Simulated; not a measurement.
Abstraction of F: C2H3FSi + C2HF2Sn → C2H3Si + C2HF3Sn

Species: C2H3FSi `C#C[SiH2]F`, singlet; C2HF2Sn `C#[C][Sn]([F])[F]`, doublet; C2H3Si `C#C[SiH2]`, doublet; C2HF3Sn `C#[C][Sn]([F])([F])[F]`, singlet. A radical takes F: the energy is the difference in strength between the Si–F bond broken and the Sn–F bond made.

Shapes, held fixed at every level: PBE0-D4/def2-TZVP. Programs: an electronic-structure code. The zero-point and thermal change to 298 K, harmonic and unscaled (PBE0-D4/def2-TZVP), is -5.0 kJ/mol.

```tsv
level	kind	ΔH(298 K) (kJ/mol)	less CCSD(T)/def2-TZVPP	core time (sum over the molecules)
HF/def2-TZVPP	Hartree–Fock	+153.7	+2.4	–
r2SCAN-D4/def2-TZVPP	meta-GGA	+150.3	-1.0	63 s
B3LYP-D4/def2-TZVPP	global hybrid	+161.2	+9.9	43 s
r2SCAN0-D4/def2-TZVPP	global hybrid	+152.3	+1.0	58 s
B2PLYP/def2-TZVPP	double hybrid	+160.0	+8.7	60 s
CCSD(T)/def2-SVP	coupled cluster or CI	+133.8	-17.5	93 s
CCSD/def2-SVP	coupled cluster or CI	+134.1	-17.2	–
CCSD(T)/def2-TZVPP	coupled cluster or CI	+151.3	0.0	34 min
```

The highest level, CCSD(T)/def2-TZVPP, gives ΔH(298 K) = +151.3 kJ/mol; the levels span +133.8 to +161.2. The column of differences is taken from that level and isn't an error. No measured value is set beside it here. Spin contamination: C2H3Si (⟨S²⟩ up to 0.85). Open shells run unrestricted. For atoms past krypton def2 sets carry core potentials with scalar relativity. Outer-core shells of Sn are correlated, in sets that cover them unevenly. Core time is wall time times threads, on shared x86 and Arm servers, and rough.

Cost: 28 timed runs behind this (inputs of 6 to 7 atoms) needed 2 s to 6 min of wall time each (median 6 s), on 2 to 4 threads of Arm Neoverse V1 or Intel Xeon at 2.8 GHz (where recorded). Of these: B3LYP-D4/def2-TZVPP single point (4 runs), 2.9 to 4.2 s each; PBE0-D4/def2-TZVP vibrational analysis (4 runs), 50 s to 4.4 min each. This isn't a like-for-like benchmark. Some hosts were shared, and the program was a development build.
